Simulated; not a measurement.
Reactions of C$_{2}$H$_{5}$GeNO, SMILES `C[O][GeH2][C]#N`.

Isolated molecules relaxed with PBE0-D4/def2-TZVP; ΔE leaves out vibrations. CCSD(T)/CBS is the MP2 limit (def2-TZVPP, def2-QZVPP) plus CCSD(T) − MP2 in def2-TZVPP, frozen cores. This one scheme is used for every species, atoms too. DFT in def2-TZVPP. No spin–orbit coupling; open shells (•) take unrestricted orbitals. Spin–orbit coupling would lower the free atoms: a little for C, O; clearly for Ge. Bonds to Ga, Ge, Se are less sure, by a few kJ/mol each and by 10 to 20 or more in all where they break to atoms, as the def2 sets lack core-valence functions. Scalar relativity is left out up to krypton. Each species was taken in one conformer, which may not be the lowest.

| reaction | CCSD(T)/CBS(def2) (kJ/mol) |
| --- | --- |
| `C[O][GeH2][C]#N` → `[OH][GeH2][C]1=CN1` | 248 |
| `C[O][GeH2][C]#N` + `COC(C)=O` → `[CH3][GeH2][C]#N` + `COC(=O)OC` | ? |
| `C[O][GeH2][C]#N` → 2 C• + Ge• + 5 H• + N• + O• | 3788 |
| `C[O][GeH2][C]#N` + H₂S → `N#[C][GeH2][SH]` + CH₃OH | -21 |
| `C[O][GeH2][C]#N` + CH₄ → `[CH3][GeH2][C]#N` + CH₃OH | 29 |
| `C[O][GeH2][C]#N` + H₂O → `C[O][GeH2][OH]` + `C#N` | ? |
| `C[O][GeH2][C]#N` + `[CH3][GaH2]` → `[CH3][GaH][GeH2][C]#N` + CH₃OH | -33 |
| `C[O][GeH2][C]#N` + H₂Se → `C[O][GeH2][SeH]` + `C#N` | ? |
| `C[O][GeH2][C]#N` → `N#[C][GeH2]`• + `C[O]`• | 400 |
| `C[O][GeH2][C]#N` + `C=[C](O)[AlH2]` → `C[O][GeH2][AlH2]` + `C=C(O)C#N` | 20 |

Fill in the missing values. (Estimate.)

Computed: `C[O][GeH2][C]#N` + `COC(C)=O` → `[CH3][GeH2][C]#N` + `COC(=O)OC`: -1.6 kJ/mol; `C[O][GeH2][C]#N` + H₂O → `C[O][GeH2][OH]` + `C#N`: -13.0 kJ/mol; `C[O][GeH2][C]#N` + H₂Se → `C[O][GeH2][SeH]` + `C#N`: -49.1 kJ/mol.

Largest T1 diagnostic: 0.020, for `N#[C][GeH2]`•.

Wall times of runs on species here (3 to 12 atoms): PBE0-D4/def2-TZVPP single point (21 runs), 0.2 to 7 s each on 2 to 4 threads, plus one NVIDIA H100 GPU for one of the runs; PBE0-D4/def2-TZVP vibrational analysis (17 runs), 0.8 s to 4.5 min each on 2 to 4 threads. They ran on various AMD EPYC, Arm Neoverse and Intel Xeon processors (where recorded). Some hosts and some GPUs were shared with other jobs. The program was a development build.
